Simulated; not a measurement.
Lr89+, 14 electrons, occupied as [Ne] 3s2 3p2 (the NIST ground configuration).

Calculated with a radial shooting solver on a logarithmic mesh with Libxc functionals: Dirac Kohn-Sham, PBE, spin-unpolarised, spherical densities, point nucleus; open shells are shared between the two j in proportion to 2j + 1.

Energy parts (hartree):
total: -26132.6136
kinetic: 37633.6631
electron-nucleus: -65283.3512
Hartree: 1774.1811
exchange-correlation: -257.1066

Orbitals (lengths in bohr, moments of r in powers of bohr; r(max) is where P^2 peaks; r(90%) holds 90 % of the orbital's charge):
| orbital | occ. | eigenvalue (hartree) | r(90%) | r(max) | <1/r> | small-component weight |
|---|---|---|---|---|---|---|
| 1s1/2 | 2 | -5999.263 | 0.0214 | 0.006448 | 154.9 | 1.68e-01 |
| 2s1/2 | 2 | -1434.265 | 0.0742 | 0.04011 | 40.65 | 4.12e-02 |
| 2p1/2 | 2 | -1402.118 | 0.0635 | 0.02752 | 40.33 | 4.12e-02 |
| 2p3/2 | 4 | -1144.776 | 0.0786 | 0.03786 | 26.33 | 3.32e-02 |
| 3s1/2 | 2 | -574.9883 | 0.171 | 0.1104 | 15.57 | 1.62e-02 |
| 3p1/2 | 0.666667 | -563.5572 | 0.162 | 0.1010 | 15.41 | 1.61e-02 |
| 3p3/2 | 1.33333 | -492.5741 | 0.185 | 0.1190 | 11.52 | 1.39e-02 |
| 3d3/2 | 0 | -480.2733 | 0.161 | 0.08909 | 11.35 | 1.36e-02 |
| 3d5/2 | 0 | -465.8717 | 0.167 | 0.09368 | 10.67 | 1.31e-02 |
| 4s1/2 | 0 | -303.9608 | 0.311 | 0.2220 | 7.929 | 8.44e-03 |

The highest occupied level is 3p3/2 at -13403.6 eV. The density falls to 0.001 e/bohr^3 at r = 0.39 bohr. Summed over all electrons, <r^2> = 0.08445 bohr^2, which gives a Langevin (diamagnetic) susceptibility term of -0.0669 x 10^-6 cm^3/mol. For comparison, the ionisation energy in NIST's Atomic Spectra Database is 15300 eV (theoretical). In exact Kohn-Sham theory the highest level is minus the ionisation energy, but local and semilocal functionals leave it too shallow, through self-interaction and a potential that decays too fast; potentials with the right tail come closer.

Beside tabulated values, note that spin-unpolarised runs miss the spin-polarisation part of the exchange energy of open shells.

Timing: the run behind this took 0.06 s of wall time on one thread (processor not recorded).
